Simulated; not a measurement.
Results of a calculation; reference values are marked as such.
The lithium ion Li2+, 1 electrons, occupied as 1s1 (the NIST ground configuration).

Code: a radial shooting solver on a logarithmic mesh with Libxc functionals. Model: Dirac Kohn-Sham, PBE, spin-unpolarised, spherical densities, point nucleus.

Energy parts (hartree):
total: -4.34457
kinetic: 4.33008
electron-nucleus: -8.82753
Hartree: 0.91344
exchange-correlation: -0.76056

Orbitals (lengths in bohr, moments of r in powers of bohr; r(90%) holds 90 % of the orbital's charge):
[
 {"orbital": "1s1/2", "occ.": "1", "eigenvalue (hartree)": "-3.63529", "r(90%)": "0.921", "<r>": "0.5151", "small-component weight": "1.15e-04"}
]

The highest occupied level is 1s1/2 at -98.921 eV. Summed over all electrons, <r^2> = 0.3569 bohr^2, which gives a Langevin (diamagnetic) susceptibility term of -0.283 x 10^-6 cm^3/mol. The density falls to 0.001 e/bohr^3 at r = 1.56 bohr.

The calculation behind this took 0.04 s of wall time on one thread (processor not recorded).
